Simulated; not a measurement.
The gradient vanishes at this geometry of SiGeH4 (point group C2v).

```xyz
6

Si     0.0000     0.0000    -0.9753
Ge     0.0000     0.0000     1.4965
H      0.0000     0.0000    -2.4867
H      0.0000     0.0000     3.1356
H      1.4461     0.0000    -0.5850
H     -1.4461     0.0000    -0.5850
```
Charge 0, spin multiplicity 1.

Problem. Is this stationary point a minimum or a saddle point for PBE-D3(BJ)/def2-TZVP, restricted? Give the evidence from the Hessian.

Solution. Saddle of order 2, 752i, 567i cm⁻¹. Harmonic wavenumbers (cm⁻¹): 752i, 567i, 162, 176, 626, 640 (the lowest ones). The lowest imaginary mode moves mainly H6, H5, H4. Stepping along it and relaxing lowers the energy by 61.6 kcal/mol: the network is kept, and the end is three-dimensional, 5 bonds (1 Ge with 2 neighbours, 1 Si with 4 neighbours) (that point against this one: sorted bond angles differing by up to 88°), and the point group is then Cs (first-order saddle, 157i cm⁻¹). Further pushes lead 0.57 kcal/mol lower still, to a minimum (three-dimensional, 5 bonds (1 Ge with 2 neighbours, 1 Si with 4 neighbours) [SiH3][GeH]; C1). The finite-difference Hessian keeps the D3 coordination weights fixed.
